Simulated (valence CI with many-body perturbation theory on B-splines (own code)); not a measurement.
# E1 transitions of Fr⁸²⁺

Computed by configuration interaction combined with many-body perturbation theory (CI+MBPT): three valence electrons over a frozen Dirac-Fock core [He], radial functions for each j: 11 s, 11 p, 10 d, 8 f, 5 g, 2 h, with the one-electron correlation potential Σ1, the two-electron term Σ2, the three-electron term Σ3, Breit, model QED; selected CI, second order for the rest, scaled by the run's own slope (own B-spline code, finite nucleus).

The last digits are not significant, and no measured levels were compared; by estimate large intervals hold to a few tenths of a per cent, small ones and those within an open d or f shell to about a per cent.

Lines 201 to 250 of 589 in falling wavelength, among levels below 197250 × 10³ cm⁻¹, chosen from the strongest by gf and those to the six lowest levels. Wavelengths and rates use the calculated energies. Electric multipoles are in the length gauge, E1 and E2 with the static RPA response of the core. Weak lines are less certain than strong ones. Lines between different terms over intervals too small for the method are left out, as are lines whose strength nearly cancels. The highest levels of a list are the least certain.

Levels are named by their leading jj configuration (3d3/2^4 stands for four electrons in 3d with j = 3/2), which in mixed levels can hold well under half, so a name can repeat and another be missing. Letters in brackets count levels of one name in rising energy.

```csv
λ vac (Å),Upper,Lower,A (s⁻¹),S (a.u.) with core polarisation,S without
5.464,(2s 2p1/2 5d5/2) J=5/2 [a],(2s 2p1/2 4p3/2) J=3/2 [a],6.64e+13,3.21e-02,3.21e-02
5.463,(2s 2p1/2 5d5/2) J=3/2,(2s 2p1/2 4p3/2) J=3/2 [b],1.55e+13,4.99e-03,4.99e-03
5.462,(2s 2p1/2 5d5/2) J=5/2 [b],(2s 2p1/2 4p3/2) J=5/2,1.00e+13,4.85e-03,4.85e-03
5.459,(2s^2 5d5/2) J=5/2,(2s^2 4p3/2) J=3/2,6.69e+13,3.22e-02,3.22e-02
5.106,(2s 2p1/2 5p1/2) J=3/2,(2s 2p1/2 4s) J=1/2 [b],1.86e+13,4.88e-03,4.88e-03
5.086,(2p1/2^2 5p1/2) J=1/2,(2p1/2^2 4s) J=1/2,3.88e+13,5.04e-03,5.04e-03
5.086,(2s 2p1/2 5p1/2) J=1/2 [a],(2s 2p1/2 4s) J=1/2 [a],4.17e+13,5.42e-03,5.42e-03
5.083,(2s 2p1/2 5p1/2) J=3/2,(2s 2p1/2 4s) J=3/2,2.37e+13,6.14e-03,6.14e-03
5.076,(2s^2 5p1/2) J=1/2,(2s^2 4s) J=1/2,4.28e+13,5.53e-03,5.53e-03
5.069,(2s 2p1/2 5p1/2) J=1/2 [b],(2s 2p1/2 4s) J=3/2,3.69e+13,4.74e-03,4.74e-03
4.783,(2s 2p1/2 5d3/2) J=3/2 [b],(2s 2p1/2 4p1/2) J=1/2 [b],2.47e+13,5.33e-03,5.33e-03
4.782,(2s 2p1/2 5d3/2) J=1/2,(2s 2p1/2 4p1/2) J=1/2 [b],3.80e+13,4.11e-03,4.11e-03
4.764,(2s^2 5d3/2) J=3/2,(2s^2 4p1/2) J=1/2,4.43e+13,9.45e-03,9.45e-03
4.762,(2s 2p1/2 5d3/2) J=3/2 [a],(2s 2p1/2 4p1/2) J=1/2 [a],4.34e+13,9.26e-03,9.26e-03
4.762,(2p1/2^2 5d3/2) J=3/2,(2p1/2^2 4p1/2) J=1/2,4.16e+13,8.88e-03,8.88e-03
4.759,(2s 2p1/2 5d3/2) J=5/2,(2s 2p1/2 4p1/2) J=3/2,4.39e+13,1.40e-02,1.40e-02
4.754,(2s 2p1/2 5d3/2) J=3/2 [b],(2s 2p1/2 4p1/2) J=3/2,1.93e+13,4.10e-03,4.10e-03
4.709,(2s 2p1/2 5p3/2) J=3/2 [a],(2s 2p1/2 4s) J=1/2 [a],1.88e+13,3.87e-03,3.87e-03
4.708,(2p1/2^2 5p3/2) J=3/2,(2p1/2^2 4s) J=1/2,1.74e+13,3.58e-03,3.58e-03
4.705,(2s^2 5p3/2) J=3/2,(2s^2 4s) J=1/2,1.92e+13,3.96e-03,3.96e-03
4.704,(2s 2p1/2 5p3/2) J=5/2,(2s 2p1/2 4s) J=3/2,1.91e+13,5.87e-03,5.87e-03
3.676,(2p3/2^2 3d5/2) J=7/2,(2s 2p3/2 3d5/2) J=5/2 [b],1.63e+13,3.20e-03,3.20e-03
3.673,(2p3/2^2 3p3/2) J=5/2,(2s 2p3/2 3p3/2) J=3/2 [b],2.55e+13,3.74e-03,3.75e-03
3.654,(2p3/2^2 3d5/2) J=9/2,(2s 2p3/2 3d5/2) J=7/2 [b],3.64e+13,8.77e-03,8.78e-03
3.654,(2s 2p3/2^2) J=5/2,(2s^2 2p3/2) J=3/2,1.47e+13,2.12e-03,2.12e-03
3.654,(2p3/2^2 3d5/2) J=7/2,(2s 2p3/2 3d5/2) J=7/2 [b],1.47e+13,2.83e-03,2.83e-03
3.648,(2p3/2^2 3p3/2) J=7/2,(2s 2p3/2 3p3/2) J=5/2 [b],4.59e+13,8.80e-03,8.81e-03
3.643,(2p3/2^2 3s) J=5/2,(2s 2p3/2 3s) J=3/2 [b],3.87e+13,5.54e-03,5.54e-03
3.638,(2p3/2^2 3d3/2) J=7/2,(2s 2p3/2 3d3/2) J=5/2 [b],3.92e+13,7.46e-03,7.46e-03
3.636,(2p3/2^2 3p1/2) J=5/2,(2s 2p3/2 3p1/2) J=3/2 [b],4.38e+13,6.24e-03,6.25e-03
3.636,(2p3/2^2 3p1/2) J=3/2,(2s 2p3/2 3p1/2) J=1/2,3.71e+13,3.52e-03,3.52e-03
3.632,(2p3/2^2 3d3/2) J=3/2 [a],(2s 2p3/2 3d3/2) J=3/2 [b],2.85e+13,2.70e-03,2.70e-03
3.631,(2p3/2^2 3d3/2) J=5/2,(2s 2p3/2 3d3/2) J=3/2 [b],3.14e+13,4.45e-03,4.45e-03
3.622,(2p3/2^2 3d5/2) J=5/2 [a],(2s 2p3/2 3d5/2) J=5/2 [b],2.20e+13,3.09e-03,3.10e-03
3.622,(2p3/2^2 3d5/2) J=5/2 [a],(2s 2p3/2 3d5/2) J=3/2 [b],2.02e+13,2.84e-03,2.84e-03
3.620,(2p3/2^2 3d5/2) J=3/2,(2s 2p3/2 3d5/2) J=3/2 [b],3.03e+13,2.84e-03,2.85e-03
3.618,(2p1/2 2p3/2^2) J=3/2,(2s 2p1/2 2p3/2) J=1/2,3.77e+13,3.53e-03,3.53e-03
3.617,(2p3/2^2 3s) J=3/2,(2s 2p3/2 3s) J=1/2,3.65e+13,3.41e-03,3.41e-03
3.609,(2p3/2^2 3p3/2) J=3/2 [a],(2s 2p3/2 3p3/2) J=1/2 [b],3.81e+13,3.53e-03,3.54e-03
3.596,(2p1/2 2p3/2^2) J=5/2,(2s 2p1/2 2p3/2) J=3/2 [b],4.65e+13,6.40e-03,6.41e-03
3.587,(2p1/2 2p3/2 3d5/2) J=3/2 [a],(2s 2p1/2 3d5/2) J=3/2,2.42e+13,2.21e-03,2.21e-03
3.586,(2p1/2 2p3/2 3d5/2) J=5/2 [a],(2s 2p1/2 3d5/2) J=5/2 [b],1.91e+13,2.61e-03,2.62e-03
3.581,(2p3/2^3) J=3/2,(2s 2p3/2^2) J=3/2,9.47e+13,8.58e-03,8.59e-03
3.580,(2p1/2 2p3/2 3s) J=3/2 [b],(2s 2p1/2 3s) J=1/2 [b],3.55e+13,3.22e-03,3.22e-03
3.580,(2p1/2 2p3/2 3d3/2) J=5/2 [a],(2s 2p1/2 3d3/2) J=5/2,2.44e+13,3.32e-03,3.32e-03
3.579,(2p1/2 2p3/2 3d5/2) J=9/2,(2s 2p1/2 3d5/2) J=7/2,4.02e+13,9.09e-03,9.10e-03
3.578,(2p1/2 2p3/2 3p3/2) J=7/2,(2s 2p1/2 3p3/2) J=5/2,4.39e+13,7.94e-03,7.94e-03
3.567,(2p3/2^2 3d5/2) J=5/2 [b],(2s 2p3/2 3d5/2) J=5/2 [b],3.26e+13,4.38e-03,4.38e-03
3.566,(2p1/2 2p3/2 3d5/2) J=5/2 [b],(2s 2p1/2 3d5/2) J=3/2,1.83e+13,2.46e-03,2.47e-03
3.566,(2s 2p3/2 3d5/2) J=7/2 [b],(2s^2 3d5/2) J=5/2,5.36e+13,9.60e-03,9.61e-03
```

Time and hardware: the run behind this took 94 s of wall time on one thread of Arm Neoverse V1. The host was shared with other jobs.
